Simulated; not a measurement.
Results of a calculation; reference values are marked as such.
Species: Ac XLVI. Configuration: [Kr] 4d8 (the NIST ground configuration). Code: a radial shooting solver on a logarithmic mesh with Libxc functionals. Model: Dirac Kohn-Sham, PBE, spin-unpolarised, spherical densities, point nucleus; open shells are shared between the two j in proportion to 2j + 1.

Unscreened Slater integrals over Kohn-Sham orbitals (eV). Large and small components are both included.

| integral | value |
|---|---|
| F0(4d5/2,4d5/2) | 73.184 |
| F2(4d5/2,4d5/2) | 37.193 |
| F4(4d5/2,4d5/2) | 25.334 |
| F0(4d5/2,4d3/2) | 73.999 |
| F2(4d5/2,4d3/2) | 37.508 |
| G2(4d5/2,4d3/2) | 37.216 |
| G4(4d5/2,4d3/2) | 25.361 |
| F0(4d5/2,4p3/2) | 72.569 |
| F2(4d5/2,4p3/2) | 36.977 |
| G1(4d5/2,4p3/2) | 45.456 |
| G3(4d5/2,4p3/2) | 29.252 |
| F0(4d5/2,4p1/2) | 75.551 |
| G3(4d5/2,4p1/2) | 30.551 |
| F0(4d3/2,4d3/2) | 74.856 |
| F2(4d3/2,4d3/2) | 37.897 |
| F0(4d3/2,4p3/2) | 73.348 |
| F2(4d3/2,4p3/2) | 37.198 |
| G1(4d3/2,4p3/2) | 45.009 |
| G3(4d3/2,4p3/2) | 29.071 |
| F0(4d3/2,4p1/2) | 76.474 |
| G1(4d3/2,4p1/2) | 49.074 |
| F0(4p3/2,4p3/2) | 72.202 |
| F2(4p3/2,4p3/2) | 37.393 |
| F0(4p3/2,4p1/2) | 75.042 |
| G2(4p3/2,4p1/2) | 37.040 |
| F0(4p1/2,4p1/2) | 78.456 |

Run time: the run behind this took 0.14 s of wall time on one thread (processor not recorded).
